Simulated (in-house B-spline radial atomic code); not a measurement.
## Ionising the mendelevium ion Md⁵⁺ with different functionals

Computed with an all-electron radial atomic-structure program (B-spline basis): scalar-relativistic (spin-free X2C) Hamiltonian, Fermi nucleus of rms radius 5.89206 fm, spin-polarised at highest spin, spherical fractional occupations for the functionals, the average over the highest-spin determinants for Hartree-Fock. The ionisation energy is the difference of two self-consistent energies, [Rn] 5f10 → [Rn] 5f9, without Breit or QED terms; ε is the level of the shell that loses the electron (its least bound occupied spin orbital). There is no spin-orbit coupling in this Hamiltonian.

Hybrids are left out here: with spherical fractional occupations of an open shell their exact exchange keeps a self-interaction that integer-occupation calculations don't have.

| method | rung | ΔSCF (eV) | -ε(5f) (eV) |
| --- | --- | --- | --- |
| Hartree-Fock | Hartree-Fock | 75.06 | 77.92 |
| LDA VWN5 | LDA | 79.02 | 69.65 |
| LDA PW92 | LDA | 79.01 | 69.64 |
| LDA exchange-only | LDA | 76.86 | 67.55 |
| PBE | GGA | 78.63 | 69.28 |
| PBEsol | GGA | 78.70 | 69.35 |
| BLYP | GGA | 78.36 | 69.02 |
| RPBE | GGA | 78.57 | 69.22 |
| PW91 | GGA | 78.73 | 69.37 |
| BP86 | GGA | 78.76 | 69.40 |
| AM05 | GGA | 78.77 | 69.41 |
| OLYP | GGA | 79.11 | 69.73 |
| TPSS | meta-GGA | 78.39 | 69.07 |
| SCAN | meta-GGA | 78.40 | 69.14 |
| r2SCAN | meta-GGA | 78.12 | 68.87 |
| M06-L | meta-GGA | 78.04 | 68.76 |
| revTPSS | meta-GGA | 78.45 | 69.11 |

**Question.** How do they compare with the NIST value?

**Answer.** NIST lists 76 eV ± 2 (tabulated theory, ground level to ground level). Errors run from -0.94 to +3.11 eV; all lie within about twice that uncertainty, so the table can't rank the methods. Hartree-Fock also lacks correlation.

Timing: 17 timed runs behind this needed 0.36 to 4 s of wall time each (median 0.4 s), on one thread (processor not recorded).
